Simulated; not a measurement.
Start from `C[C](F)(F)[GeH3]` and change one atom or group to get `O[C](F)(F)[GeH3]`.

PBE0-D4/def2-TZVP geometries, multiplicity 1. Each molecule was computed in one conformer, which needn't be the lowest.

Scalar relativity is left out up to krypton.

```csv
property,`C[C](F)(F)[GeH3]`
HOMO energy (B3LYP/def2-TZVPP) / eV,-8.15
LUMO energy (B3LYP/def2-TZVPP) / eV,0.33
LUMO energy (PBE0/def2-TZVPP) / eV,0.62
HOMO energy (ωB97M-V/def2-TZVPP) / eV,-10.58
HOMO–LUMO gap (PBE/def2-TZVPP) / eV,6.71
HOMO–LUMO gap (ωB97M-V/def2-TZVPP) / eV,12.84
```

Give the same properties after the change, and the shifts. (Estimate.)

The program gave:
```tsv
property	`O[C](F)(F)[GeH3]`	shift
HOMO energy (B3LYP/def2-TZVPP) / eV	-8.36	-0.21
LUMO energy (B3LYP/def2-TZVPP) / eV	-0.07	-0.40
LUMO energy (PBE0/def2-TZVPP) / eV	0.26	-0.36
HOMO energy (ωB97M-V/def2-TZVPP) / eV	-10.82	-0.24
HOMO–LUMO gap (PBE/def2-TZVPP) / eV	6.53	-0.18
HOMO–LUMO gap (ωB97M-V/def2-TZVPP) / eV	12.66	-0.18
```

With PBE0 the HOMO falls by 0.21 eV and the LUMO falls by 0.36 eV, so the gap narrows by about 0.15 eV. PBE moves the HOMO by -0.19 eV and ωB97M-V by -0.24 eV.

B3LYP here is the variant with VWN-RPA as its local correlation; programs differ in this.

Positive LUMOs are unbound, so they and the gaps depend on the basis.

Wall-clock times of runs on species here (9 to 11 atoms): PBE0-D4/def2-TZVPP single point (2 runs), 2.7 to 3.6 s each; wB97M-V/def2-TZVPP single point (2 runs), 11 to 13 s each; PBE0-D4/def2-TZVP relaxation (2 runs), 30 to 37 s each. They ran on 4 threads of Arm Neoverse V1 or Arm Neoverse V2. The hosts were shared with other jobs. The program was a development build.
